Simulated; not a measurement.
Species: Fr3+. Configuration: [Xe] 4f14 5d9.75 6s2 6p4 6d0.25 (fractional occupations, a model configuration).

All-electron calculation, Dirac Kohn-Sham, LDA (Slater exchange, Perdew-Wang correlation), spin-unpolarised, spherical densities, point nucleus; open shells fill j = l - 1/2 first. Program: a radial shooting solver on a logarithmic mesh with Libxc functionals.

Energy parts (hartree):
| part | energy |
|---|---|
| total | -24313.5272 |
| kinetic | 29004.1735 |
| electron-nucleus | -62025.7392 |
| Hartree | 9127.3221 |
| exchange-correlation | -419.2835 |

Orbitals (lengths in bohr, moments of r in powers of bohr; r(max) is where P^2 peaks):
orbital  occ.  eigenvalue (hartree)    r(max)      <r^2>   <1/r>  small-component weight
1s1/2       2             -3717.755  0.008947  0.0003055   111.6                1.12e-01
2s1/2       2             -680.3839   0.05277   0.004544   27.87                2.61e-02
2p1/2       2             -654.9501   0.03816   0.003166   27.78                2.62e-02
2p3/2       4             -548.1119   0.04647   0.004339   21.36                2.26e-02
3s1/2       2             -168.6177    0.1486    0.02941   10.18                8.87e-03
3p1/2       2             -157.0811    0.1380    0.02656   10.09                8.82e-03
3p3/2       4             -132.8415    0.1547    0.03279   8.394                7.77e-03
3d3/2       4             -114.1828    0.1194    0.02478   8.299                7.67e-03
3d5/2       6             -109.1300    0.1239    0.02646   7.939                7.40e-03
4s1/2       2             -41.59383    0.3322     0.1385   4.350                3.14e-03
4p1/2       2             -36.49615    0.3287     0.1393   4.239                3.05e-03
4p3/2       4             -30.35372    0.3619     0.1687   3.652                2.64e-03
4d3/2       4             -22.12346    0.3509     0.1712   3.467                2.43e-03
4d5/2       6             -20.98085    0.3607     0.1809   3.340                2.33e-03
4f5/2       6             -10.20894    0.3117     0.1838   3.044                1.98e-03
4f7/2       8              -9.92863    0.3161     0.1891   2.997                1.94e-03
5s1/2       2              -9.21551    0.7040     0.6281   1.881                9.41e-04
5p1/2       2              -7.33724    0.7300     0.6971   1.766                8.51e-04
5p3/2       4              -6.00596    0.8036     0.8508   1.551                7.17e-04
5d3/2       4              -3.29422    0.8916      1.162   1.310                5.32e-04
5d5/2    5.75              -3.10789    0.9177      1.236   1.264                5.03e-04
6s1/2       2              -2.04170     1.554      3.222  0.7733                2.12e-04
6p1/2       2              -1.53595     1.719      4.089  0.6801                1.67e-04
6p3/2       2              -1.32685     1.912      5.029  0.6035                1.37e-04
6d3/2    0.25              -0.73761     2.543      9.304  0.4384                7.53e-05
6d5/2       0              -0.71719     2.616      9.786  0.4268                7.21e-05
7s1/2       0              -0.71266     3.444      14.70  0.3535                5.62e-05
5f5/2       0              -0.64120     1.475      5.130  0.6452                1.41e-04
5f7/2       0              -0.63028     1.511      5.338  0.6308                1.35e-04

The highest occupied level is 6d3/2 at -20.071 eV. Summed over all electrons, <r^2> = 50.97 bohr^2, which gives a Langevin (diamagnetic) susceptibility term of -40.4 x 10^-6 cm^3/mol. The density falls to 0.001 e/bohr^3 at r = 3.82 bohr.

Cost: the calculation behind this took 0.31 s of wall time on one thread (processor not recorded).
